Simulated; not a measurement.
Species: Nd36+. Configuration: [Ar] 3d6.

Calculated with a radial shooting solver on a logarithmic mesh with Libxc functionals: scalar-relativistic Kohn-Sham, SCAN, spin-polarised, spherical densities, finite nucleus; open shells are filled with parallel spins first (spin-orbit coupling, left out, can overturn this in heavy ions); meta-GGA in the generalised Kohn-Sham scheme; Fermi nuclear charge, rms radius 4.9123 fm.

Energy parts (eV):
| part | energy |
|---|---|
| total | -237481.20 |
| kinetic | 254127.37 |
| electron-nucleus | -532900.96 |
| Hartree | 45769.36 |
| exchange-correlation | -4476.97 |

Orbitals (lengths in bohr, moments of r in powers of bohr; <r^-3> diverges for s and p1/2):
1s up: occ. 1; eigenvalue (eV) -45180.41; <r^4> 1.527e-06
1s down: occ. 1; eigenvalue (eV) -45179.86; <r^4> 1.527e-06
2s up: occ. 1; eigenvalue (eV) -8729.377; <r^4> 0.0002427
2s down: occ. 1; eigenvalue (eV) -8711.862; <r^4> 0.0002415
2p up: occ. 3; eigenvalue (eV) -7985.072; <r^4> 0.0001781; <r^-3> 9090
2p down: occ. 3; eigenvalue (eV) -7971.176; <r^4> 0.0001769; <r^-3> 9120
3s up: occ. 1; eigenvalue (eV) -3036.575; <r^4> 0.008023
3s down: occ. 1; eigenvalue (eV) -3015.677; <r^4> 0.008130
3p up: occ. 3; eigenvalue (eV) -2800.466; <r^4> 0.007985; <r^-3> 2082
3p down: occ. 3; eigenvalue (eV) -2778.785; <r^4> 0.008109; <r^-3> 2057
3d up: occ. 5; eigenvalue (eV) -2502.007; <r^4> 0.005788; <r^-3> 291.3
3d down: occ. 1; eigenvalue (eV) -2475.210; <r^4> 0.005920; <r^-3> 289.4

The highest occupied level is 3d down at -2475.2 eV. The density falls to 0.001 e/bohr^3 at r = 0.79 bohr.

The run behind this needed 0.15 s (wall time) on one thread (processor not recorded).
